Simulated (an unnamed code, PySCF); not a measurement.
This unnamed-code input computes a CAM-B3LYP/def2-TZVPD energy:

Unnamed-code input:
```yaml
crystal:
  periodic: [false, false, false]
  atoms:
    - {symbol: Al, position_ang: [-0.09986280, -0.13040329, 0.16035459]}
    - {symbol: H, position_ang: [1.29902809, 0.23450594, 0.81841256]}
    - {symbol: H, position_ang: [-0.16868356, 1.06853116, -1.28130801]}
    - {symbol: H, position_ang: [0.16787192, 0.39220571, -1.62171419]}
basis:
  gaussian:
    orbitals: def2-TZVPD
hamiltonian:
  xc: {name: CAM-B3LYP}
magnetization: {spin_polarized: true, initial_magnetization: 2}
output: {forces: true}
```

Q: Write the same calculation for PySCF and say what it gives.

A: 
```python
from pyscf import gto, scf, dft

mol = gto.M(
    atom='''
    Al   -0.09986280   -0.13040329    0.16035459
    H     1.29902809    0.23450594    0.81841256
    H    -0.16868356    1.06853116   -1.28130801
    H     0.16787192    0.39220571   -1.62171419
    ''',
    basis='def2-tzvpd',
    charge=0,
    spin=2,
    verbose=4,
)

mf = dft.UKS(mol, xc='camb3lyp').density_fit(auxbasis='def2-universal-jkfit')
mf.grids.level = 3
mf.conv_tol = 1e-9
mf.max_cycle = 100
mf.max_memory = 1500
mf.kernel()
if not mf.converged:
    mf = mf.newton()
    mf.kernel(mf.make_rdm1())
for _ in range(2):
    mo, _, stable, _ = mf.stability(return_status=True)
    if stable:
        break
    mf.kernel(mf.make_rdm1(mo, mf.mo_occ))
mf.analyze()
```
It gives -244.09723 Eh, and the unnamed code -244.09719 Eh, a difference of 0.04 mEh, from the treatment of integrals and grids.
